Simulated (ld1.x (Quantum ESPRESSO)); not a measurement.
**Cutoff test, Md, RRKJ**

```
Element                 : Md (Z = 101)
Generator               : ld1.x (Quantum ESPRESSO) 7.5
Type                    : norm-conserving RRKJ (Kleinman–Bylander form)
Functional              : LDA (PZ)
Relativity              : scalar-relativistic
Frozen core             : [Xe] 4f14 5d10
Valence charge          : 23
Reference configuration : 5f13 6s2 6p6 6d0 7s1.75 7p0 (charge +0.25)
Partial waves           : 6s (bound): rc 1.85 bohr; 6p (bound): rc 2.60 bohr; 6d (bound, empty): rc 3.30 bohr; 5f (bound): rc 1.00 bohr
Local potential         : all-electron potential smoothed inside 2.00 bohr (lloc = -1)
Core correction         : a·sin(br)/r model core inside 1.00 bohr
```

Occupied shells without a wave of their own: 7s. They enter only through the test configuration that unscreens the potential, and ld1.x also counts them in the model core charge.

The pseudo-atom Hamiltonian at the reference potential is diagonalised in spherical Bessel functions j_l(qr) that vanish at 20 bohr, with q² up to the cutoff. All-electron valence levels (Ry): 6s -4.7007, 7s -0.4159, 6p -1.9946, 7p -0.1379, 6d -0.1379, 5f -0.5280.

Question: How do the lowest levels (Ry) of each channel move with the cutoff, and are there ghosts?

Answer:

```
cutoff (Ry)     s #1     s #2     s #3     p #1     p #2    p #3     d #1     f #1  Σ f·Δε (mRy)
          8  -4.2270  -0.3311  -0.0293  -1.9089  -0.1313  0.0175  -0.1287   0.0650        9290.3
         15  -4.4855  -0.3655  -0.0352  -1.9943  -0.1396  0.0150  -0.1379   0.0650        8200.6
         21  -4.6510  -0.3895  -0.0391  -1.9946  -0.1398  0.0149  -0.1379   0.0649        7825.3
         35  -4.7000  -0.3979  -0.0405  -1.9946  -0.1399  0.0149  -0.1379   0.0649        7712.3
         50  -4.7005  -0.3980  -0.0405  -1.9946  -0.1399  0.0149  -0.1379   0.0649        7710.8
         60  -4.7006  -0.3980  -0.0405  -1.9946  -0.1399  0.0149  -0.1379   0.0649        7710.0
         90  -4.7007  -0.3980  -0.0405  -1.9946  -0.1399  0.0149  -0.1379  -0.1019        5541.3
        120  -4.7007  -0.3980  -0.0405  -1.9946  -0.1399  0.0149  -0.1379  -0.4676         788.0
        180  -4.7007  -0.3980  -0.0405  -1.9946  -0.1399  0.0149  -0.1379  -0.5280           3.0
        230  -4.7007  -0.3980  -0.0405  -1.9946  -0.1399  0.0149  -0.1379  -0.5281           1.0
        350  -4.7007  -0.3980  -0.0405  -1.9946  -0.1399  0.0149  -0.1379  -0.5282           0.0
        400  -4.7007  -0.3980  -0.0405  -1.9946  -0.1399  0.0149  -0.1379  -0.5282           0.0
```

Result: no extra level below or beside the all-electron valence levels (s, p, d, f tested); 10 mRy is reached at 180 Ry and 1 mRy at 260 Ry.

ld1.x takes every shell without a wave as core, so the model core holds the 7s electrons as well and exchange and correlation see them twice. This cancels in the reference configuration, but the file is broken for other ones, and its errors say nothing about a proper core correction. Its largest configuration-test error is +522 meV.

Run time: the calculation behind this took 4.2 s on one thread (processor not recorded).
